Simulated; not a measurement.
C2H4FNSi can be A, `FC1=C[SiH2]N1`, or B, `C[SiH](F)C#N`.

Gas-phase electronic energies from the program, PBE0-D4/def2-TZVP geometries. CCSD(T)/CBS is the MP2 limit (def2-TZVPP, def2-QZVPP) plus CCSD(T) − MP2 in def2-TZVPP, frozen cores. DFT in def2-TZVPP. B3LYP here is the variant with VWN-RPA as its local correlation; programs differ in this.

Which is lower in electronic energy at CCSD(T)/CBS, and by how much? (An estimate is asked.)

Computed: B, by 284.1 kJ/mol.

Give E(B) − E(A) in kJ/mol with CCSD(T)/def2-SVP, HF/def2-TZVPP, B3LYP, MP2/def2-TZVPP, B2PLYP, BLYP-D4, CCSD(T)/def2-TZVPP. (An estimate is asked.)

The program gave: CCSD(T)/def2-SVP -276.5, HF/def2-TZVPP -310.3, B3LYP -275.8, MP2/def2-TZVPP -294.5, B2PLYP -287.6, BLYP-D4 -275.2, CCSD(T)/def2-TZVPP -288.0. None reverses the order clearly.

Does the order hold for the free energy at 298.15 K (harmonic terms from PBE0-D4)? (Estimate.)

The program gave: Yes: G(B) − G(A) = -291.3 kJ/mol.

Largest T1 diagnostic: 0.013.

Leaving LDA and LC-ωPBE aside and taking each functional with its dispersion term where it has one, the values, not all of them listed here, spread over 54.1 kJ/mol, from B2PLYP to PBE-D4. LDA lies +51.6 kJ/mol from PBE without D4. At CCSD(T), def2-SVP lies +7.6 kJ/mol from the extrapolated value and def2-TZVPP −3.9 kJ/mol.

Wall times of runs on species here (9 atoms): BLYP-D4/def2-TZVPP single point (2 runs), 2.9 to 3.1 s each; PBE0-D4/def2-TZVPP single point (2 runs), 3.7 to 4.1 s each; MP2/def2-QZVPP single point (2 runs), 26 to 33 s each; PBE0-D4/def2-TZVP vibrational analysis (2 runs), 3 to 3.3 min each. They ran on 2 threads of Arm Neoverse V1 (where recorded). Some hosts were shared, and the program was a development build.
